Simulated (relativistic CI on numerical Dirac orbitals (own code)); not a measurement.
## Radial parameters of Mt14+

Computed by Dirac-Coulomb-Breit CI, orbitals from a KLI potential per configuration, model QED (radiative potential, 1s self-energy scaled to tabulated hydrogen-like ionisation energies), unscaled Slater integrals (own radial code, finite nucleus).

Slater integrals F^k, G^k are unscaled and averaged over j, outside the closed core [Xe] 4f14 5d10; ζ comes from projecting the Hamiltonian with its Breit term on Σ l·s of the shell.

- 5f⁹6s²6p⁶: F^2(5f,5f) = 143450, F^4(5f,5f) = 96564, F^6(5f,5f) = 72155, ζ(5f) = 12658 cm⁻¹; <r>(5f) = 0.7108, <r^2>(5f) = 0.5794 (bohr units).
- 5f¹¹6s²6p⁴: F^2(5f,5f) = 141300, F^4(5f,5f) = 94984, F^6(5f,5f) = 70904, ζ(5f) = 11915, F^2(6p,6p) = 98319, F^2(5f,6p) = 89359, G^2(5f,6p) = 43457, G^4(5f,6p) = 35354, ζ(6p) = 249300 cm⁻¹; <r>(5f) = 0.7213, <r^2>(5f) = 0.5972, <r>(6p) = 1.088, <r^2>(6p) = 1.318 (bohr units).
- 5f¹⁰6s²6p⁵: F^2(5f,5f) = 142380, F^4(5f,5f) = 95775, F^6(5f,5f) = 71530, ζ(5f) = 12286, F^2(5f,6p) = 89748, G^2(5f,6p) = 43206, G^4(5f,6p) = 35247, ζ(6p) = 253140 cm⁻¹; <r>(5f) = 0.716, <r^2>(5f) = 0.5882, <r>(6p) = 1.082, <r^2>(6p) = 1.304 (bohr units).

Averages of the first 8 configurations, taken without configuration mixing, which lowers the lowest level and can move excited configurations by several eV; other configurations of the list can lie among them:

```csv
Configuration,Parity,States,Average energy above the lowest level (eV)
5f⁹6s²6p⁶,odd,2002,85.8
5f¹¹6s²6p⁴,odd,5460,44.0
5f¹⁰6s²6p⁵,odd,6006,63.6
5f¹¹6p⁶,odd,364,193.7
5f¹⁰6s6p⁶,even,2002,138.6
5f¹¹6s6p⁵,even,4368,116.6
5f⁸6s²6p⁶7s,even,6006,216.0
5f¹⁰6p⁶7s,even,2002,319.0
```

Cost: the run behind this took 2.4 s (wall time) on one thread (processor not recorded).
